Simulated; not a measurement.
A nudged elastic band was laid between two geometries of C4H11Ga + FH (18 atoms, charge 0, multiplicity 1).

All numbers below come from an electronic-structure code, RKS PBE/def2-SVP.

```json
{"movable images": "9", "climbing image": "yes", "spring": "5.0 eV/Å²", "optimiser": "quadratic models (default)", "start path": "straight line", "force threshold": "0.05 eV/Å", "iteration limit": "60", "end points": "relaxed"}
```

Image 0:

```xyz
18
Properties=species:S:1:pos:R:3
Ga -0.195 -0.021 0.050
C -0.364 0.340 2.063
H -1.260 1.002 2.113
H -0.706 -0.525 2.693
C 0.851 1.016 2.715
H 0.667 1.318 3.768
H 1.742 0.352 2.717
H 1.149 1.931 2.160
C 1.472 0.608 -0.822
H 1.653 0.089 -1.784
H 1.394 1.695 -1.040
H 2.355 0.463 -0.167
C -1.861 -0.496 -0.916
H -2.584 -1.027 -0.264
H -2.356 0.429 -1.282
H -1.652 -1.130 -1.802
F 0.411 -2.114 0.955
H 0.122 -1.515 1.656
```

Image 10:

```xyz
18
Properties=species:S:1:pos:R:3
Ga 0.331 -0.281 -0.610
C -0.552 -0.482 3.143
H -1.551 -0.513 3.623
H 0.205 -0.594 3.946
C -0.350 0.816 2.364
H -0.420 1.718 3.006
H 0.657 0.856 1.889
H -1.114 0.939 1.566
C 2.251 0.156 -0.598
H 2.733 -0.362 -1.453
H 2.439 1.243 -0.700
H 2.720 -0.217 0.333
C -1.274 0.489 -1.450
H -2.182 0.154 -0.914
H -1.243 1.596 -1.475
H -1.338 0.122 -2.496
F -0.005 -1.868 0.171
H -0.469 -1.358 2.469
```

**Question.** Which bonds break or form, and what moves?

**Answer.** Bonds broken: Ga1–C2, F17–H18. Bonds formed: Ga1–F17, C2–H18. C4H11Ga + FH becomes C2H6 + C2H6FGa.

**Question.** What energy profile does the band end with?

**Answer.** The forces met the threshold. The highest image is number 2 of 0 to 10, 9.9 kJ/mol above the first end and 138.4 kJ/mol above the last; the last end lies 128.5 kJ/mol below the first. Neighbouring images differ by up to 1.2 eV, so the band resolves the path poorly. Another band between the same ends (9 images) ends at a top of the same energy, where a vibrational analysis finds 1 clearly imaginary mode. The orbitals stay closed-shell, which can raise the energy where a bond breaks towards radicals; this wasn't checked here.

```tsv
image	path coordinate (Å)	energy (kJ/mol)	Ga1–C2 (Å)	F17–H18 (Å)	Ga1–F17 (Å)
0	0.00	0.0	2.05	0.97	2.36
1	0.38	1.9	2.08	0.99	2.30
2	0.76	9.9	2.17	1.11	2.12
3	1.72	-107.1	2.74	1.92	1.83
4	2.68	-125.2	3.25	2.39	1.80
5	3.64	-125.2	3.51	2.43	1.80
6	4.61	-125.5	3.64	2.42	1.80
7	5.57	-126.6	3.70	2.40	1.80
8	6.53	-127.6	3.79	2.40	1.80
9	7.49	-128.4	3.85	2.40	1.80
10	8.46	-128.5	3.86	2.40	1.80
```

**Question.** What is the geometry of the highest image?

**Answer.** 
```xyz
18
Properties=species:S:1:pos:R:3:forces:R:3
Ga -0.114 -0.157 -0.055 -0.01 0.00 0.00
C -0.381 0.182 2.074 0.00 0.00 -0.01
H -1.250 0.850 1.865 0.00 0.01 0.00
H -0.841 -0.537 2.796 0.00 0.00 0.00
C 0.771 0.945 2.739 -0.01 0.00 0.01
H 0.475 1.412 3.703 0.00 0.00 0.00
H 1.631 0.277 2.952 0.00 0.00 0.00
H 1.157 1.757 2.089 0.00 0.00 0.00
C 1.602 0.567 -0.710 0.00 0.00 0.00
H 1.895 0.061 -1.653 0.00 0.00 0.00
H 1.519 1.652 -0.923 0.00 0.00 0.00
H 2.407 0.417 0.035 0.00 0.00 0.00
C -1.836 -0.418 -0.986 0.00 0.00 0.00
H -2.567 -0.928 -0.329 0.00 0.00 0.00
H -2.266 0.558 -1.293 0.00 0.00 0.00
H -1.699 -1.028 -1.901 0.00 0.00 0.00
F 0.321 -2.014 0.870 0.00 0.00 0.00
H 0.015 -1.179 1.539 0.00 0.00 0.00
```

Time of the run: 5.3 min on 4 threads of Arm Neoverse V2, with other jobs on the host, peak memory 0.27 GiB.
